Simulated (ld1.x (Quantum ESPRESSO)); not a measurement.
## Logarithmic derivatives: bismuth, TM

ld1.x (Quantum ESPRESSO) 7.5 input, shortened:

```
&input
   title='Bi', zed=83., rel=1, dft='PW91', iswitch=3,
   config='[Xe] 4f14 5d10 6s2 6p2.75'
 /
 &inputp
   pseudotype=2, tm=.true., lloc=0,
   nlcc=.true., new_core_ps=.true.
 /
2
6P  2  1   2.75   0.00  2.10  2.10  0.0
6S  1  0   2.00   0.00  1.90  1.90  0.0
 &test
   configts(1)='6s2 6p2.75'
 /
```

The phase is arctan(r·u′/u) with u = r·R(r), unwrapped; energies in Ry, scanned from -3 to 5 Ry. A pole is an energy at which the radial function vanishes at the test radius. The pseudo phase is shifted by a multiple of π to meet the all-electron one at the reference energy, and phase errors are pseudo minus all-electron; the curves can meet again beyond the range given. Levels narrower than the energy grid can be missing from the lists of poles.

```json
{"channel": "s", "radius (bohr)": "2.31", "reference energy (Ry)": "-1.20", "poles, all-electron": "0.94", "poles, pseudo": "0.86", "unbroken range about the reference energy with phases within 0.05 rad": "below 3.2", "phase error 1 Ry above the reference energy (rad)": "-0.003"}
{"channel": "p", "radius (bohr)": "2.31", "reference energy (Ry)": "-0.46", "poles, all-electron": "3.16", "poles, pseudo": "2.76", "unbroken range about the reference energy with phases within 0.05 rad": "below 3.9", "phase error 1 Ry above the reference energy (rad)": "-0.013"}
```

Phases in the s channel:

```json
{"E (Ry)": "-3.00", "all-electron": "1.130", "pseudo": "1.127"}
{"E (Ry)": "-2.52", "all-electron": "0.990", "pseudo": "0.986"}
{"E (Ry)": "-2.04", "all-electron": "0.674", "pseudo": "0.669"}
{"E (Ry)": "-1.56", "all-electron": "-0.122", "pseudo": "-0.125"}
{"E (Ry)": "-1.08", "all-electron": "-0.943", "pseudo": "-0.943"}
{"E (Ry)": "-0.60", "all-electron": "-1.274", "pseudo": "-1.276"}
{"E (Ry)": "-0.12", "all-electron": "-1.422", "pseudo": "-1.425"}
{"E (Ry)": "0.36", "all-electron": "-1.506", "pseudo": "-1.510"}
{"E (Ry)": "0.84", "all-electron": "-1.562", "pseudo": "-1.569"}
{"E (Ry)": "1.32", "all-electron": "-1.604", "pseudo": "-1.614"}
{"E (Ry)": "1.80", "all-electron": "-1.640", "pseudo": "-1.655"}
{"E (Ry)": "2.28", "all-electron": "-1.674", "pseudo": "-1.695"}
{"E (Ry)": "2.76", "all-electron": "-1.708", "pseudo": "-1.739"}
{"E (Ry)": "3.24", "all-electron": "-1.745", "pseudo": "-1.796"}
{"E (Ry)": "3.72", "all-electron": "-1.790", "pseudo": "-1.877"}
{"E (Ry)": "4.20", "all-electron": "-1.849", "pseudo": "-2.021"}
{"E (Ry)": "4.68", "all-electron": "-1.933", "pseudo": "-2.346"}
```

The calculation behind this took 3.3 s of wall time on one thread (processor not recorded).
